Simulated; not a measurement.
The numbers below are computed, except where a source is named.
Ds, 110 electrons, occupied as [Rn] 5f14 6d10 (a chosen configuration; the ground configuration is not known). Code: a radial shooting solver on a logarithmic mesh with Libxc functionals. Model: Dirac Kohn-Sham, Wu-Cohen GGA, spin-unpolarised, spherical densities, finite nucleus; Fermi nuclear charge, rms radius 6.05 fm (estimated from 0.836 A^(1/3) + 0.57 fm).

Radial electron density D(r) = 4 pi r^2 rho(r):

```
   r/bohr * D(r) (the largest magnitude, 222, reaches the edge; | marks zero)
0.0009876 |               *
  0.00115 |                  *
 0.001338 |                     *
 0.001571 |                        *
 0.001829 |                           *
 0.002129 |                               *
 0.002478 |                                   *
 0.002885 |                                      *
 0.003359 |                                         *
 0.003941 |                                            *
 0.004588 |                                              *
 0.005342 |                                               *
 0.006219 |                                                *
 0.007239 |                                               *
 0.008496 |                                             *
  0.00989 |                                           *
  0.01151 |                                         *
   0.0134 |                                        *
   0.0156 |                                        *
  0.01831 |                                           *
  0.02132 |                                               *
  0.02482 |                                                   *
  0.02889 |                                                     *
  0.03363 |                                                      *
  0.03947 |                                                   *
  0.04595 |                                               *
  0.05349 |                                             *
  0.06227 |                                              *
   0.0725 |                                                  *
   0.0844 |                                                      *
  0.09904 |                                                      *
   0.1153 |                                                *
   0.1342 |                                         *
   0.1563 |                                     *
   0.1819 |                                       *
   0.2135 |                                          *
   0.2485 |                                        *
   0.2893 |                               *
   0.3368 |                      *
   0.3921 |                 *
   0.4601 |                *
   0.5357 |                *
   0.6236 |              *
    0.726 |           *
   0.8452 |        *
   0.9918 |      *
    1.155 |    *
    1.344 |   *
    1.565 |  *
    1.822 | *
    2.121 |*
    2.489 |*
    2.897 *
    3.373 *
    3.927 *
    4.571 *
    5.364 *
    6.245 *
     7.27 *
```

D(r) has 5 maxima, at r = 0.00588, 0.0318, 0.0914, 0.217, 0.502 bohr, and minima at 0.0138, 0.0557, 0.158, 0.428 bohr, inside which lie 2.23, 10.56, 30.23, 63.50 electrons.

Cost: the run behind this took 0.27 s on one thread (processor not recorded).
